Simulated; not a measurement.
Results of a calculation; reference values are marked as such.
Cl2+, 15 electrons, occupied as [He] 2s2 2p5.5 3s2 3p3 4p0.5 (fractional occupations, a model configuration). Code: a radial shooting solver on a logarithmic mesh with Libxc functionals. Model: Dirac Kohn-Sham, BLYP, spin-unpolarised, spherical densities, finite nucleus; open shells are shared between the two j in proportion to 2j + 1; Fermi nuclear charge, rms radius 3.3654 fm.

Unscreened Slater integrals over Kohn-Sham orbitals (cm^-1). Large and small components are both included.

integral          value
F0(4p3/2,4p3/2)   47943
F2(4p3/2,4p3/2)   25497
F0(4p3/2,4p1/2)   48005
G2(4p3/2,4p1/2)   25528
F0(4p3/2,3p3/2)   61461
F2(4p3/2,3p3/2)   15189
G0(4p3/2,3p3/2)  4170.9
G2(4p3/2,3p3/2)  5019.4
F0(4p3/2,3p1/2)   61493
G2(4p3/2,3p1/2)  5022.2
F0(4p1/2,4p1/2)   48068
F0(4p1/2,3p3/2)   61599
G2(4p1/2,3p3/2)  5022.3
F0(4p1/2,3p1/2)   61631
G0(4p1/2,3p1/2)  4179.2
F0(3p3/2,3p3/2)  130530
F2(3p3/2,3p3/2)   66076
F0(3p3/2,3p1/2)  130780
G2(3p3/2,3p1/2)   66186
F0(3p1/2,3p1/2)  131030

Run time: the calculation behind this took 0.08 s of wall time on one thread of Arm Neoverse V2. The host was shared with other jobs.
